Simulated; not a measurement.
Compare A (`[NH2][AlH][CH]([SiH3])Cl`) with its isomer B (`[NH2][Al]([Cl])[CH2][SiH3]`).

Gas-phase electronic energies from the program, PBE0-D4/def2-TZVP geometries. CBS: MP2 limit from def2 TZ/QZ plus the TZ coupled-cluster correction, frozen cores. DFT in def2-TZVPP. B3LYP here is the variant with VWN-RPA as its local correlation; programs differ in this. One conformer a species, not always the lowest.

A:

Z-matrix (Å, degrees):
```
C
Al 1 1.970
Cl 1 1.807 2 109.4
Si 1 1.875 2 114.9 3 121.3
H 1 1.095 2 109.7 3 -116.5
N 2 1.758 1 118.1 3 -10.0
H 2 1.582 1 121.2 3 171.0
H 4 1.485 1 111.6 2 -178.4
H 4 1.486 1 109.4 2 -57.3
H 4 1.490 1 108.4 2 61.1
H 6 1.008 2 123.6 1 2.3
H 6 1.006 2 125.5 1 -178.6
```

B:

Z-matrix (Å, degrees):
```
C
Si 1 1.865
Al 1 1.937 2 113.8
H 1 1.097 2 108.3 3 120.5
H 1 1.094 2 109.8 3 -122.9
H 2 1.489 1 112.7 3 -179.6
H 2 1.490 1 110.0 3 -59.2
H 2 1.489 1 110.4 3 59.5
Cl 3 2.102 1 121.2 2 -133.6
N 3 1.757 1 121.9 2 45.9
H 10 1.007 3 124.9 1 179.7
H 10 1.007 3 124.4 1 -1.5
```

Problem. Which is lower in electronic energy at CCSD(T)/CBS, and by how much? (An estimate is asked.)

Solution. The calculation gave: B, by 59.9 kcal/mol.

Problem. Give E(B) − E(A) in kcal/mol with MP2/def2-TZVPP, r2SCAN-D4, CCSD/def2-TZVPP, PBE-D4, B3LYP-D4, CCSD(T)/def2-TZVPP, HF/def2-TZVPP. (Best estimate.)

Solution. The program gave: MP2/def2-TZVPP -61.4, r2SCAN-D4 -60.8, CCSD/def2-TZVPP -60.7, PBE-D4 -57.0, B3LYP-D4 -58.5, CCSD(T)/def2-TZVPP -59.9, HF/def2-TZVPP -62.9. None reverses the order clearly.

Largest T1 diagnostic: 0.011.

In def2-TZVPP, CCSD(T) changes the Hartree–Fock value by +2.9 kcal/mol (the triples alone add +0.8 kcal/mol) and MP2 changes it by +1.5 kcal/mol. From PBE to PBE0 (25 % exact exchange), in def2-TZVPP and without D4, E(B) − E(A) moves by −2.2 kcal/mol.

Wall times of runs on species here (12 atoms): PBE-D4/def2-TZVPP single point (2 runs), 2.8 to 3.6 s each; PBE0-D4/def2-TZVPP single point (2 runs), 3.9 to 4.8 s each; r2SCAN-D4/def2-TZVPP single point (2 runs), 5 to 7.5 s each; B3LYP-D4/def2-TZVPP single point (2 runs), 6 to 8 s each; PBE0-D4/def2-TZVP relaxation (2 runs), 35 to 37 s each; CCSD(T)/def2-TZVPP single point (2 runs), 2.9 to 4.2 min each. They ran on 4 threads of Arm Neoverse V1 or Arm Neoverse V2. The hosts were shared, and the program was a development build.
